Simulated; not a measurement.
Numerical settings for the francium ion Fr2+, [Hg] 6p5. All-electron calculation, scalar-relativistic Kohn-Sham, r2SCAN, spin-unpolarised, spherical densities, finite nucleus; meta-GGA in the generalised Kohn-Sham scheme; Fermi nuclear charge, rms radius 5.6951 fm. Program: a radial shooting solver on a logarithmic mesh with Libxc functionals. The defaults (mesh step 0.008 in ln r, mesh end at 40 bohr or more with all orbitals vanishing there, Anderson mixing 0.5 over 9 steps, residual threshold near 1e-9 with the energy settled to 1e-9 hartree or 1e-11 of itself, here a cap of 70 iterations) give E = -24250.345 hartree and 6p at -27.182 eV in 10 iterations. Run on one thread of a shared host, so times are rough (Arm Neoverse N1): 0.17 s of CPU time, 0.17 s wall, 10 iterations on 2299 mesh points. Changes against that run (0 stands for a change within the tolerance of the run):

\begin{tabular}{lrrrrr}
setting & iterations & converged & E (mhartree) & e(6p) (meV) & CPU (s) \\ \hline
mesh step in ln r 0.2 & 4 & no & diverged & - & 0.02 \\
mesh step in ln r 0.08 & 2 & no & diverged & - & 0.01 \\
mesh step in ln r 0.12 & 4 & no & diverged & - & 0.01 \\
mesh end (bohr) 3 & 11 & yes & +1.69e+03 & +1.43e+04 & 0.16 \\
mesh end (bohr) 12 & 10 & yes & 0 & 0 & 0.16 \\
residual threshold 1e-13 & 30 & yes & 0 & +0.00281 & 0.31 \\
residual threshold 0.1 & 9 & yes & -0.00154 & +0.654 & 0.16 \\
mixing 2.5 & 13 & yes & 0 & -0.0217 & 0.2 \\
linear mixing, mixing 0.2 & 62 & yes & +0.00282 & +0.00913 & 0.76 \\
linear mixing, mixing 0.5 & 22 & yes & +0.00187 & +0.00967 & 0.3 \\
mixing history 2 & 15 & yes & +0.00112 & 0 & 0.22 \\
iteration cap 5 & 5 & no & +15.6 & +18.7 & 0.09 \\
\end{tabular}

Settings that end as converged yet miss the energy by more than 1 mhartree: mesh end (bohr) 3 (+1.69 hartree). A mesh that ends early acts as a hard wall.
